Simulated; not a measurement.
Consider the cleavage of the B–Si bond: `B[SiH2][InH2]` + `C[SiH](S)Cl` → `BS[SiH](C)Cl` + `[SiH3][InH2]`.

Program: an electronic-structure code. Geometries: PBE0-D4/def2-TZVP. ΔE: electronic, gas phase. CCSD(T)/CBS is the MP2 limit (def2-TZVPP, def2-QZVPP) plus CCSD(T) − MP2 in def2-TZVPP, frozen cores. Functionals use def2-TZVPP. def2 core potentials past Kr. For In outer-core shells are correlated without core-valence functions, which leaves a few kJ/mol of doubt a bond. Each species was taken in one conformer, which may not be the lowest.

`B[SiH2][InH2]`:

```xyz
9

B     0.893   -0.114    0.998
Si    0.346   -1.376   -0.292
In   -0.822    1.097   -0.414
H     1.821    0.611    0.774
H     0.311   -0.035    2.043
H    -0.839   -2.264   -0.158
H     0.933   -1.506   -1.652
H    -0.714    2.586    0.439
H    -1.929    1.000   -1.737
```

`C[SiH](S)Cl`:

```xyz
9

C     0.854   -0.022    0.825
Si   -0.735   -0.272   -0.099
S    -1.168    1.330   -1.430
Cl   -0.606   -2.071   -1.099
H     0.813    0.906    1.398
H     1.697    0.032    0.133
H     1.027   -0.856    1.510
H    -1.918   -0.341    0.788
H     0.035    1.293   -2.029
```

`BS[SiH](C)Cl`:

```xyz
11

B     0.529   -2.125    0.464
S    -0.076   -1.548   -1.100
Si   -0.872    0.330   -0.411
C     0.477    1.525    0.018
Cl   -1.990    1.097   -1.957
H     1.087   -3.177    0.479
H     0.380   -1.485    1.464
H    -1.789    0.076    0.722
H     1.085    1.130    0.835
H     1.122    1.697   -0.846
H     0.048    2.480    0.330
```

`[SiH3][InH2]`:

Z-matrix (Å, degrees):
```
Si
In 1 2.575
H 1 1.491 2 110.1
H 1 1.488 2 113.2 3 -120.7
H 1 1.491 2 110.5 3 118.3
H 2 1.730 1 119.9 3 -61.8
H 2 1.729 1 122.1 3 118.0
```

```json
{"level": "B97M-V", "ΔE (kJ/mol)": "-82.8", "difference from CCSD(T)/CBS": "1.9"}
{"level": "CAM-B3LYP-D4", "ΔE (kJ/mol)": "-98.4", "difference from CCSD(T)/CBS": "-13.7"}
{"level": "ωB97X-V", "ΔE (kJ/mol)": "-96.8", "difference from CCSD(T)/CBS": "-12.1"}
{"level": "PBE0", "ΔE (kJ/mol)": "-80.1", "difference from CCSD(T)/CBS": "4.6"}
{"level": "BHLYP", "ΔE (kJ/mol)": "-105.8", "difference from CCSD(T)/CBS": "-21.1"}
{"level": "CAM-B3LYP", "ΔE (kJ/mol)": "-98.2", "difference from CCSD(T)/CBS": "-13.5"}
{"level": "HF/def2-SVP", "ΔE (kJ/mol)": "-139.5", "difference from CCSD(T)/CBS": "-54.8"}
{"level": "CCSD/def2-TZVPP", "ΔE (kJ/mol)": "-94.0", "difference from CCSD(T)/CBS": "-9.3"}
{"level": "CCSD(T)/def2-TZVPP", "ΔE (kJ/mol)": "-87.5", "difference from CCSD(T)/CBS": "-2.8"}
{"level": "HF/def2-QZVPP", "ΔE (kJ/mol)": "-135.2", "difference from CCSD(T)/CBS": "-50.5"}
{"level": "CCSD(T)/CBS", "ΔE (kJ/mol)": "-84.7", "difference from CCSD(T)/CBS": "0"}
```

Largest T1 diagnostic among the species: 0.015.

From BLYP to BHLYP (50 % exact exchange), in def2-TZVPP and without D4, ΔE moves by −19.6 kJ/mol. Leaving LDA and LC-ωPBE aside and taking each functional with its dispersion term where it has one, the values, not all of them listed here, spread over 34.4 kJ/mol, from BHLYP-D4 to PBE-D4. LDA lies +11.4 kJ/mol from PBE without D4.

CCSD(T)/CBS has its own doubt, a few kJ/mol and more with outer-core shells, so smaller differences from it don't rank the levels.

Wall-clock times of runs on species here (7 to 11 atoms): LC-wPBE/def2-TZVPP single point (3 runs), 1.5 to 3 s each; BHLYP-D4/def2-TZVPP single point (4 runs), 1.5 to 4.6 s each; PBE0-D4/def2-TZVPP single point (4 runs), 1.1 to 4.5 s each; B97M-V/def2-TZVPP single point (4 runs), 4.1 to 11 s each; PBE0-D4/def2-TZVP relaxation (4 runs), 11 to 31 s each; PBE0-D4/def2-TZVP vibrational analysis (4 runs), 37 s to 2.1 min each. They ran on 2 to 4 threads of Arm Neoverse V2 (where recorded). Some hosts were shared with other jobs. The program was a development build.
